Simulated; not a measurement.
Initial-state core-level shifts of neutral nobelium when its valence configuration changes from [Rn] 5f14 7s2. All-electron calculation, Dirac Kohn-Sham, LDA (Slater exchange, Perdew-Wang correlation), spin-unpolarised, spherical densities, finite nucleus; open shells fill j = l - 1/2 first; Fermi nuclear charge, rms radius 5.9 fm (estimated from 0.836 A^(1/3) + 0.57 fm). Program: a radial shooting solver on a logarithmic mesh with Libxc functionals. Shifts are changes of the shell-averaged eigenvalues in eV (positive: less bound); the change of the density at the nucleus, which sets a Mossbauer isomer shift, is in e/bohr^3, on a base of 1.443e+07.

valence                   3d      4p      4d      5p  density at nucleus
5f14 6d0.5 7s1.5      +0.047  +0.046  +0.047  +0.055                -157
5f13.5 7s2 7p0.5      -4.012  -4.013  -4.014  -3.971                +209
5f14 6d0.5 7s0.5 7p1  -1.158  -1.162  -1.161  -1.156                -427
5f14 6d2              -0.043  -0.045  -0.042  -0.011                -610
5f14 6d1 7s1          +0.036  +0.035  +0.036  +0.053                -310
5f13.5 6d1 7s1.5      -2.758  -2.760  -2.759  -2.695                 -23
5f14 7s1 7p1          -1.375  -1.378  -1.378  -1.383                -258
5f13.5 6d0.5 7s2      -2.994  -2.995  -2.995  -2.940                +154
5f13 7s2 7p1          -8.215  -8.209  -8.209  -8.097                +440

Timing: 10 timed runs behind this needed 0.29 to 0.33 s of wall time each (median 0.31 s), on one thread (processor not recorded).
